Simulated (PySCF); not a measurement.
CH$_{4}$BCl$_{2}$F, closed shell: a relaxation.

run.py

```python
import json, numpy as np
from pyscf import gto, scf, dft, mp, cc
EV, BOHR = 27.211386245988, 0.529177210903
mol = gto.M(atom="""
B 0.238956 0.629662 -0.643622
F 1.380168 0.140142 -1.164238
Cl -1.136035 0.660023 -1.827816
Cl 0.470832 2.185005 0.262464
H 0.598200 -0.575685 -0.041092
C -0.206666 -0.671616 0.649846
H -1.119548 -0.044143 0.887587
H 0.368584 -0.699443 1.566659
H -0.594592 -1.623946 0.310313
""", basis="def2-tzvp", charge=0, spin=0, max_memory=8670, verbose=0)
def mean_field(mol, dm=None):
    mf = dft.RKS(mol, xc="pbe0").density_fit()
    mf.conv_tol = 1e-9; mf.grids.level = 4
    mf.kernel(dm0=dm)
    if not mf.converged: mf = mf.newton().run(mf.mo_coeff, mf.mo_occ)
    assert mf.converged
    return mf
def d4(mol):
    from pyscf.dispersion.dftd4 import DFTD4Dispersion
    real = gto.M(atom=[(mol.atom_pure_symbol(i), mol.atom_coord(i)) for i in range(9)], unit='B', charge=mol.charge, spin=None, basis='def2-svp', verbose=0)
    r = DFTD4Dispersion(real, xc="pbe0", atm=True).get_dispersion(grad=True); return r["energy"], r["gradient"]
def energy_and_gradient(mol, dm=None):
    mf = mean_field(mol, dm); e, g = d4(mol)
    return mf, (mf.e_tot + e) * EV, (mf.nuc_grad_method().kernel()[:9] + g) * EV / BOHR
out = {}
# rational-function steps on a BFGS-updated Hessian; the first Hessian (eV/A^2) comes from GFN2-xTB
H = np.load("h0.npy"); x = mol.atom_coords(unit="A").ravel(); dm = old = None; trust = 0.2; steps = []
for it in range(90):
    mol.set_geom_(x.reshape(-1, 3), unit="A"); mf, e, g = energy_and_gradient(mol, dm); g = g.ravel(); dm = mf.make_rdm1()
    print(f"relax step {it + 1}: E = {e:.6f} eV, largest force component {abs(g).max():.4f} eV/A", flush=True); steps.append([e, x.reshape(-1, 3).tolist(), (-g).reshape(-1, 3).tolist()])
    if abs(g).max() < 0.008: out['converged'] = True; break
    if old is not None:
        s, z = x - old[0], g - old[1]
        if s @ z > 1e-8: H = H + np.outer(z, z) / (s @ z) - np.outer(H @ s, H @ s) / (s @ H @ s)
        trust = max(0.03, trust / 2) if e > old[2] + 1e-4 else min(0.35, trust * 1.3)
    w, V = np.linalg.eigh(H); w = np.maximum(abs(w), 0.08); f = V.T @ g; M = np.diag(np.append(w, 0.0)); M[-1, :-1] = M[:-1, -1] = f
    dx = V @ (-f / (w - np.linalg.eigvalsh(M)[0])); big = np.linalg.norm(dx.reshape(-1, 3), axis=1).max(); dx *= min(1, trust / big)
    old = (x, g, e); x = x + dx
out.update(energy=e, forces=steps[-1][2], positions=steps[-1][1], steps=steps)
out['s2'] = mf.spin_square()[0]; out['nelec'] = mol.nelec
print(f"Total energy {out['energy']:.6f} eV, <S^2> {out['s2']:.4f}")
json.dump(out, open("out.json", "w"), default=float)
```

Command:

```bash
OMP_NUM_THREADS=4 python run.py
```

It printed (PySCF 2.14):

```
relax step 1: E = -29532.542908 eV, largest force component 2.8778 eV/A
relax step 2: E = -29533.268917 eV, largest force component 1.2347 eV/A
relax step 3: E = -29533.868574 eV, largest force component 0.8494 eV/A
relax step 4: E = -29534.095057 eV, largest force component 1.3247 eV/A
relax step 5: E = -29534.201892 eV, largest force component 1.1397 eV/A
relax step 6: E = -29534.244994 eV, largest force component 0.7000 eV/A
relax step 7: E = -29534.266689 eV, largest force component 0.6603 eV/A
relax step 8: E = -29534.260415 eV, largest force component 1.0759 eV/A
relax step 9: E = -29534.227462 eV, largest force component 1.5450 eV/A
relax step 10: E = -29534.309164 eV, largest force component 0.2217 eV/A
relax step 11: E = -29534.313494 eV, largest force component 0.0950 eV/A
relax step 12: E = -29534.315572 eV, largest force component 0.0974 eV/A
relax step 13: E = -29534.317536 eV, largest force component 0.0640 eV/A
relax step 14: E = -29534.317734 eV, largest force component 0.0880 eV/A
relax step 15: E = -29534.317981 eV, largest force component 0.0368 eV/A
relax step 16: E = -29534.318028 eV, largest force component 0.0110 eV/A
relax step 17: E = -29534.318039 eV, largest force component 0.0087 eV/A
relax step 18: E = -29534.318046 eV, largest force component 0.0060 eV/A
Total energy -29534.318046 eV, <S^2> 0.0000
```

Hardware: 4 CPU threads of an Intel Xeon, shared host. Wall time 8 min; peak host memory 1.8 GiB.
